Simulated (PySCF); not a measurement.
W(NCH)(CO)5, C6HNO5W (singlet state).
Structure used (PBE0-D3(BJ)/def2-SVP), in Å, numbered top down from 1:
```
atom  x, y, z in Å
W1     0.002   -0.001   -0.313
N2    -0.001   -0.009    1.849
C3    -0.009   -0.014    3.004
H4    -0.019   -0.018    4.083
C5     0.000    0.006   -2.327
O6    -0.001    0.009   -3.477
C7     2.068   -0.018   -0.333
O8     3.211   -0.029   -0.373
C9    -2.064    0.014   -0.332
O10   -3.208    0.024   -0.371
C11    0.015    2.064   -0.318
O12    0.022    3.209   -0.344
C13   -0.013   -2.068   -0.334
O14   -0.022   -3.212   -0.371
```

The calculation used PBE0-D3(BJ)/def2-SVP geometry optimisation, gas phase, def2 core potentials past Kr (PySCF 2.14.0).

Question: Which atoms are bound to W1, and at what distances?

Answer: 6 atoms: C5 2.014 Å, C11 2.065 Å, C9 2.066 Å, C7 2.066 Å, C13 2.066 Å, N2 2.162 Å. The nearest atom not counted as bound is O6, at 3.16 Å.

Question: List the angles at W1.

Answer: 
```
     angle  degrees  distance of the outer atoms (Å)
  N2–W1–C5    179.9                             4.18
C11–W1–C13    179.2                             4.13
  C7–W1–C9    178.9                             4.13
  N2–W1–C7     90.6                             3.01
  N2–W1–C9     90.5                             3.00
 N2–W1–C13     90.4                             3.00
 N2–W1–C11     90.4                             3.00
 C7–W1–C11     90.1                             2.92
 C9–W1–C13     90.0                             2.92
 C9–W1–C11     89.9                             2.92
 C7–W1–C13     89.9                             2.92
 C5–W1–C11     89.6                             2.88
 C5–W1–C13     89.6                             2.88
  C5–W1–C7     89.5                             2.87
  C5–W1–C9     89.4                             2.87
```

Question: What is the shape at W1?

Answer: Octahedral: the three widest angles are 179.9°, 179.2° and 178.9°, the others run from 89.4° to 90.6°. The W–C distances aren't all alike: 2.014 to 2.066 Å.

Question: What are the other bond lengths?

Answer: N2–C3 1.155 Å; C5–O6 1.150 Å; C7–O8 and 3 like bonds 1.145 Å. (A selection.)

Question: Give some angles away from the centre.

Answer: W1–N2–C3 179.7°, W1–C5–O6 180.0°, W1–C7–O8 178.5°.

Point group: C4v (tolerance 0.08 Å). Charge 0, singlet. No PBE0-D3(BJ)/def2-SVP frequencies stand behind this structure, so it isn't proved a minimum.

The PBE0-D3(BJ)/def2-SVP geometry optimisation behind this (14 atoms in its input) took 2.3 min (wall time) on one thread of AMD EPYC 9R45, with a peak memory of 1.2 GiB. The host was shared with other jobs, which can slow a run.
